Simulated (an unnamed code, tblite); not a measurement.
Cost and result up the ladder for NiH2(SeMe2)2 (C₄H₁₄NiSe₂) (21 atoms). Charge 0, multiplicity 1. Geometry: PBE-D4/def2-SVP.

```xyz
21

Ni    0.4417   -0.9496    0.6114
H     1.4194   -1.8208    1.3682
H     0.5020   -2.3014    1.2882
Se   -1.5474   -1.0048   -0.3720
C    -2.4617    0.7513   -0.2527
C    -2.8277   -1.9239    0.8273
H    -2.4187    1.1305    0.7857
H    -3.5121    0.6533   -0.5896
H    -1.9199    1.4439   -0.9237
H    -2.8301   -1.4363    1.8203
H    -3.8416   -1.9142    0.3818
H    -2.4609   -2.9620    0.9287
Se    1.5742    0.9491    0.4086
C     1.2879    1.7785   -1.3702
C     3.4775    0.5183    0.0713
H     1.4162    1.0208   -2.1659
H     1.9958    2.6182   -1.5124
H     0.2502    2.1616   -1.3863
H     3.5620   -0.1536   -0.8034
H     4.0555    1.4490   -0.0899
H     3.8377   -0.0080    0.9745
```

The unnamed code on 4 threads of Intel Xeon Platinum 8488C on a shared host; xTB runs through tblite. Times are rough, summed over both states, and most runs start from the orbitals of an earlier one. No level here is sound enough to serve as a yardstick. The other state is a doublet.

The xTB rows come from tblite. In the singlet, H2 and H3 lie 1.04 Å apart (atoms count from 1), so these atoms are partly bonded to each other.

Raw xTB energies of ions are shifted by several eV.

```csv
level,functions,wall time,vertical IE (eV)
GFN2-xTB,57,-,11.48
GFN1-xTB,71,-,11.78
PBE-D4/def2-TZVP (with forces),349,20 s,6.68
r2SCAN-D4/def2-TZVP,349,53 s,6.34
```
